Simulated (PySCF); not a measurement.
Calculation: ωB97X-D3(BJ)/def2-SVP // B3LYP-D3(BJ)/def2-SVP (PySCF). All species are isolated molecules in the gas phase.  In the def2 sets, heavy atoms carry core potentials.

Reference species: Sb4O6 (neutral, multiplicity 1).

The HOMO–LUMO gap is 10.18 eV, the LUMO is 0.46 eV and the HOMO comes out as -9.72 eV. The dipole moment is 0.00 D.

After one change: the HOMO–LUMO gap falls by 1.86 eV; the LUMO decreases by 1.51 eV; the HOMO rises by 0.35 eV; the dipole moment stays essentially unchanged.

Which change was made? The new species is one of these.
A) Al4O6
B) Sb4S6
C) B4O6
D) Ga4O6

B, Sb4S6
